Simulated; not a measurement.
Ideal-gas functions of AlClFHOSi, SMILES `F[Si]1(Cl)[O][AlH]1` at 298.15 K and 1 bar, from a frequency run at PBE0-D4/def2-TZVP.

Molar mass 126.53 g/mol, point group C1 (symmetry number 1), electronic degeneracy 1, moments of inertia 114.312, 285.38, 357.509 u Å². Harmonic wavenumbers (cm⁻¹, unscaled): 126, 214, 242, 268, 405, 416, 472, 628, 706, 853, 952, 1965.

Use S(trans) = R[1.5 ln M + 2.5 ln T − 1.1517]; rotational temperatures θ = 24.2544 K / I; S(rot) = R[ln(√π/σ · √(T³/θAθBθC)) + 1.5]; for each mode x = 1.438777 ν̃/T, S = R[x/(eˣ − 1) − ln(1 − e⁻ˣ)] and H = RT x/(eˣ − 1); 1 cm⁻¹ = 0.0119627 kJ/mol; R = 8.31446 J/(mol·K).

**Question.** By hand: the entropy, in J/(mol·K).

**Answer.** Translation 169.2. Rotation: θ = 0.2122, 0.085, 0.0678 K, giving 116.2. Vibration, mode by mode: 12.58, 8.41, 7.48, 6.73, 3.95, 3.79, 3.06, 1.69, 1.25, 0.70, 0.47, 0.01, in all 50.1. Electronic 0.0. Sum 335.5 J/(mol·K).

**Question.** By hand: H − E and G − E in kJ/mol, counted from the electronic energy.

**Answer.** Zero-point energy ½ × 7247 × 0.0119627 = 43.3; thermal vibration 8.9; translation, rotation and pV give 4 RT = 9.9. H − E = 62.1 kJ/mol, and G − E = 62.1 − 298.15 × 335.5/1000 = -37.9 kJ/mol.

Vibration gives 15 % of the entropy, 12.6 J/(mol·K) of it from the mode under 150 cm⁻¹: soft modes count most, and the harmonic formula is weakest for them. The sum counts one conformer and one mirror image; others add a mixing term.

Wall times of runs on this molecule (6 atoms): PBE0-D4/def2-TZVP relaxation, 29 s; PBE0-D4/def2-TZVP vibrational analysis, 84 s. They ran on 2 threads of Intel Xeon Platinum 8488C. The hosts were shared with other jobs. The program was a development build.
